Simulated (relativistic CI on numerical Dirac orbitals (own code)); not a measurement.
**Fm66+: computed level list**

These numbers are calculated, not measured: Dirac-Coulomb-Breit CI, separate exchange-only KLI orbitals for each configuration, model QED (radiative potential, 1s self-energy scaled to tabulated hydrogen-like ionisation energies), unscaled Slater integrals (own radial code, finite nucleus).

Configuration list (outside the closed core [Ar] 3d10): 4s²4p⁴, 4s²4p³4d, 4s4p⁵, 4p⁶, 4s²4p³4f, 4s4p⁴4d, 4s4p⁴4f, 4s²4p²4d4f, 4s4p³4d², 4p⁵4d, 4p⁵4f, 4s4p³4f², 4s²4p³5s, 4p⁴4d4f, 4s²4p²4f5s, 4s²4p³5p, 4s4p³4d5s, 4p⁵5s, 4s²4p³5d, 4s4p⁴5s, 4s²4p³5f, 4s²4p³5g, 4s4p⁴5p, 4p⁴4f5s, 4s4p⁴5d, 4s²4p³6s, 4s4p⁴5f, 4s²4p²4d², 4s²4p4d³, 4s²4p4d²4f, 4s4p²4d³, 4s4p²4d²4f, 4s²4p4d²5s, 4s²4p²4f², 4s²4p4d4f², 4s²4p4f³, 4s4p²4d4f², 4s4p²4f³, 4s²4p4f²5s, 4s²4p²5s², 4s²4p4d5s², 4s²4p4f5s², 4s4p²4d5s², 4s4p²4f5s². Double excitations out of closed p, d and f shells are left out; levels of such configurations are missing from the list, as are those of other unlisted configurations, and high levels can miss mixing partners. These lack a partner that the ground configuration has and come out too high: 4s²4p³5p, 4s²4p³5d, 4s4p⁴5s, 4s²4p³5f, 4s²4p³5g.

The lowest level is 4s²4p⁴ ³P2, with 67 % of that term; Hund's rules for 4s²4p⁴ give ³P with J = 2, in agreement.

| No. | Configuration | Term | J | E (eV) | % | Landé g | Lifetime (s) |
| --- | --- | --- | --- | --- | --- | --- | --- |
| 1 | 4s²4p⁴ | ³P | 2 | 0.000 | 67 | 1.327 |  |
| 2 | 4s²4p⁴ | ¹S | 0 | 13.927 | 65 |  | 8.79e-02 |
| 3 | 4p³(2P°)4d | ³D° | 2 | 249.758 | 32 | 1.045 | 2.62e-11 |
| 4 | 4p³(2P°)4d | ³P° | 0 | 254.533 | 64 |  | 1.66e+00 |
| 5 | 4p³(2P°)4d | ³D° | 1 | 255.998 | 35 | 1.088 | 1.11e-11 |
| 6 | 4p³(2P°)4d | ³F° | 3 | 256.294 | 27 | 1.074 | 9.61e-11 |
| 7 | 4p³(2P°)4d | ³F° | 4 | 347.641 | 51 | 1.245 | 2.19e-07 |
| 8 | 4p³(2D°)4d | ³D° | 2 | 355.129 | 34 | 1.223 | 1.40e-12 |
| 9 | 4p³(2P°)4d | ³D° | 3 | 370.928 | 46 | 1.213 | 4.77e-13 |
| 10 | 4p³(4S°)4d | ³D° | 1 | 377.158 | 33 | 1.063 | 7.58e-13 |
| 11 | 4s²4p⁴ | ³P | 1 | 484.109 | 99 | 1.491 | 7.93e-10 |
| 12 | 4s²4p⁴ | ¹D | 2 | 490.448 | 67 | 1.150 | 1.35e-09 |
| 13 | 4p²(1S)4d²(3F) | ³F | 2 | 506.910 | 41 | 0.770 | 9.03e-12 |
| 14 | 4p²(3P)4d²(1S) | ³P | 0 | 522.219 | 59 |  | 7.10e-12 |
| 15 | 4p²(1S)4d²(3F) | ³F | 3 | 610.025 | 31 | 1.069 | 1.28e-12 |
| 16 | 4p²(1S)4d²(1G) | ¹G | 4 | 613.278 | 21 | 1.036 | 2.75e-12 |
| 17 | 4p²(1S)4d²(3P) | ³P | 2 | 616.706 | 21 | 1.139 | 9.72e-13 |
| 18 | 4p²(1S)4d²(3P) | ³P | 1 | 621.133 | 38 | 1.501 | 7.95e-13 |
| 19 | 4p³(2P°)4f | ³F | 3 | 637.700 | 30 | 0.982 | 7.41e-13 |
| 20 | 4p³(2P°)4f | ³F | 2 | 642.870 | 38 | 0.920 | 8.74e-13 |
| 21 | 4p³(2P°)4f | ³D | 1 | 645.499 | 59 | 0.480 | 1.01e-12 |
| 22 | 4p³(2P°)4f | ³G | 4 | 651.081 | 25 | 1.082 | 5.03e-13 |
| 23 | 4s4p⁵ | ³P° | 2 | 664.306 | 93 | 1.480 | 2.37e-13 |
| 24 | 4p³(2P°)4f | ³G | 5 | 671.549 | 52 | 1.194 | 1.59e-12 |
| 25 | 4p³(4S°)4f | ³F | 3 | 671.821 | 33 | 1.148 | 1.79e-12 |
| 26 | 4p³(2P°)4f | ³F | 4 | 673.087 | 41 | 1.146 | 1.59e-12 |
| 27 | 4p³(2P°)4f | ¹D | 2 | 683.521 | 27 | 1.051 | 1.77e-12 |
| 28 | 4s4p⁵ | ¹P° | 1 | 683.935 | 53 | 1.174 | 1.28e-13 |
| 29 | 4p³(2D°)4d | ³F° | 2 | 726.492 | 44 | 1.028 | 4.21e-11 |
| 30 | 4p³(4S°)4d | ⁵D° | 1 | 726.923 | 43 | 1.013 | 1.32e-12 |

Energies count from the lowest computed level; ° marks odd parity; lifetimes are radiative, by E1, M1, E2, M2, E3 decay to levels of this space only. Percentages are summed over parent terms; the parents shown are those of the largest component, closed shells are left out there.

The mean weight of the leading LS term, summed over parents, in these 30 levels is 46 %, and that of the leading jj configuration (from the same eigenvectors) 95 %, so jj coupling describes them better and the LS labels are nominal.

At this charge energies of transitions that change n are usually good to better than 1 %, and those within a shell (Δn = 0) to a few per cent.

LS names give the leading component of a level, which can be under half, so a name can repeat, a term be missing and a line seem to break the LS rules.

Time and hardware: the run behind this took 13 s on one thread of AMD EPYC 9R45 (Zen 5). The host was shared with other jobs.
